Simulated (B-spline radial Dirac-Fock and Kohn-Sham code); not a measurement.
# Bh⁶⁺: photoemission with 360 eV photons

System: Bh⁶⁺, configuration [Rn] 5f14 6d1 (predicted ground configuration).

Level of theory: a relativistic central-field model (Hartree-Slater potential of the initial state, Latter tail, multipole expansion of the photon field, Dirac-Fock thresholds); an atomic code on a B-spline grid. The asymmetry parameter β is from the dipole term alone. Kinetic energies are from the vacuum level. Open shells are spread statistically over j, without multiplet splitting.

```tsv
subshell	electrons	binding (eV)	kinetic (eV)	σ (kb)	β
5d3/2	4	312.4	47.55	125	0.51
5d5/2	6	290.1	69.95	?	?
5f5/2	6	117.7	242.3	103	-0.89
5f7/2	8	113.7	246.3	166	-0.76
6s	2	180.8	179.2	25.2	-0.36
6p1/2	2	144.4	215.6	32.4	0.77
6p3/2	4	113.3	246.7	63.4	-0.27
6d3/2	0.4	73.93	286.1	1.95	-0.79
6d5/2	0.6	71.60	288.4	3.79	-0.38
```

Q: What are σ and β for 5d5/2?

A: σ = 180 kb, the largest of all subshells and 26 % of the total, and β = -0.41.

Run: 5.2 s of CPU time on 1 thread of Intel(R) Xeon(R) 6975P-C (shared host), peak memory 0.47 GiB.

Values without a named source are computed, but for edge energies of neutral atoms, which are taken from tables.
